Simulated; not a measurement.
A set of 12 reactions (ligand exchange), with CCSD(T)/CBS values in kJ/mol:

| reaction | ΔE |
| --- | --- |
| `C=NBC[SiH3]` + `[OH][Ga]([OH])[Cl]` → `[OH][Ga]([Cl])[O][SiH3]` + `C=NBC` | -92.2 |
| `C[O][GeH]([F])[SH]` + H₂Se → `C[O][GeH]([F])[SeH]` + H₂S | -10.5 |
| `F[CH2][GaH][SiH2]Cl` + H–F → `F[CH2][GaH][F]` + `[SiH3]Cl` | -82.5 |
| `[CH3][Sn]([OH])([OH])[F]` + HCl → `[CH3][Sn]([OH])([F])[Cl]` + H₂O | -65.5 |
| `[SeH][SiH2]Br` + HCl → `Cl[SiH2]Br` + H₂Se | -30.2 |
| `OCOB[SiH3]` + `C[O][GeH]([OH])[Cl]` → `C[O][GeH]([Cl])[O][SiH3]` + `BOCO` | -125.7 |
| `C[Si](O)(O)O` + H₂S → `O[Si](O)(O)S` + CH₄ | -61.6 |
| `[SH][Ge]([SH])([Cl])[Cl]` + HCl → `[SH][Ge]([Cl])([Cl])[Cl]` + H₂S | -16.6 |
| `[NH2][Al]([SH])[O][SiH3]` + H–F → `[NH2][Al]([F])[O][SiH3]` + H₂S | -70.4 |
| `C=C[SiH]([SiH3])[SiH3]` + H–F → `F[SiH]([SiH3])[SiH3]` + `C=C` | -108.4 |
| `[CH3][Ta]([F])(=[S])[Cl]` + HCl → `[CH3][Ta](=[S])([Cl])[Cl]` + H–F | 3.0 |
| `B[SiH2]CS` + `NC(=O)S` → `BNC(=O)S` + `[SiH3]CS` | -153.6 |

Isolated molecules relaxed with PBE0-D4/def2-TZVP; ΔE leaves out vibrations. CBS: MP2 limit from def2 TZ/QZ plus the TZ coupled-cluster correction, frozen cores. This one scheme is used for every species. Functionals use def2-TZVPP. B3LYP here is the variant with VWN-RPA as its local correlation; programs differ in this. Elements past krypton have def2 core potentials. For Br, Ga, Ge, Se, Sn, Ta outer-core shells are correlated without core-valence functions, which leaves a few kJ/mol of doubt a bond. Scalar relativity is left out up to krypton. One conformer a species, not always the lowest.

Q: Give the mean, mean absolute and largest difference (level minus CCSD(T)/CBS, kJ/mol) for: PBE-D4, r2SCAN-D4, PBE0-D4, B3LYP-D4, ωB97X-V, B2PLYP, PBE, r2SCAN, CCSD/def2-TZVPP, CCSD(T)/def2-TZVPP, MP2/def2-QZVPP, SCS-MP2/def2-QZVPP, HF/CBS(def2), MP2/CBS(def2). (An estimate is asked.)

A: the program gave:
```csv
level,mean,mean absolute,largest
PBE-D4,6.9,7.6,25.6
r2SCAN-D4,0.2,4.4,13.5
PBE0-D4,4.4,5.8,15.9
B3LYP-D4,-1.6,3.8,12.8
ωB97X-V,-0.3,5.3,18.3
B2PLYP,-4.0,6.1,-16.7
PBE,5.7,6.2,27.3
r2SCAN,-0.2,5.0,14.4
CCSD/def2-TZVPP,-1.3,4.1,-8.4
CCSD(T)/def2-TZVPP,-0.1,2.5,-5.8
MP2/def2-QZVPP,-3.1,4.1,-14.2
SCS-MP2/def2-QZVPP,-4.8,5.2,-14.6
HF/CBS(def2),-13.4,16.8,-35.8
MP2/CBS(def2),-2.7,4.4,-16.1
```

The largest T1 diagnostic in the set is 0.020, for `[CH3][Ta]([F])(=[S])[Cl]` (customary mark 0.02).

CCSD(T)/CBS is a level of theory with its own doubt, and the functionals carry their triple-zeta basis error, so these figures describe this set and don't rank the functionals.

Wall times of runs on species here (2 to 15 atoms): PBE-D4/def2-TZVPP single point (38 runs), 0.2 to 5 s each on 2 to 4 threads, plus one NVIDIA H100 GPU for 2 of the runs; r2SCAN-D4/def2-TZVPP single point (38 runs), 0.45 to 9.5 s each on 2 to 4 threads, plus one NVIDIA H100 GPU for 2 of the runs; MP2/def2-QZVPP single point (30 runs), 3.2 to 37 s each on 2 to 4 threads, plus one NVIDIA H100 GPU for 5 of the runs; PBE0-D4/def2-TZVP vibrational analysis (33 runs), 0.8 s to 4.7 min each on 2 to 4 threads. They ran on various AMD EPYC, Arm Neoverse and Intel Xeon processors (where recorded). Some hosts and some GPUs were shared, and the program was a development build.
